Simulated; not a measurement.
Spin states of RuH2, started bent 150. Each multiplicity (1, 3, 5, 7) was relaxed separately from this start (or a copy with other small noise):

```xyz
3

Ru    -0.0203     0.0023    -0.3025
H      1.7214    -0.0338     0.1134
H     -1.7011     0.0315     0.1891
```

Charge 0. Energies are electronic, without zero-point terms. Only these multiplicities were tried. The multiplicity alone is fixed; the spatial state is the one that the search reached.

Results with CAM-B3LYP/def2-TZVP with def2 ECPs (unrestricted):

```csv
state,ΔE (kcal/mol),<S²>,point group,bonding,Hessian
broken-symmetry M_S = 0 state,7.6,0.97,C2v,"same bonds, bent, 97°",minimum
triplet,0.0,2.01,C2v,"same bonds, bent, 98°",minimum
quintet,14.8,6.01,C2v,"same bonds, bent, 141°",minimum
septet,88.1,12.00,C2v,"same bonds, bent, 87°",minimum
```

- broken-symmetry M_S = 0 state: distances Ru1–H2 1.571 Å, Ru1–H3 1.571 Å; angles at Ru1 97°.
- triplet: distances Ru1–H2 1.577 Å, Ru1–H3 1.577 Å; angles at Ru1 98°.
- quintet: distances Ru1–H2 1.692 Å, Ru1–H3 1.692 Å; angles at Ru1 141°.
- septet: distances Ru1–H2 1.777 Å, Ru1–H3 1.777 Å; angles at Ru1 87°.

Spin–orbit coupling is left out, which matters for heavy atoms.
broken-symmetry M_S = 0 state: With <S²> = 0.97, this M_S = 0 solution mixes singlet and triplet and is not a pure singlet.
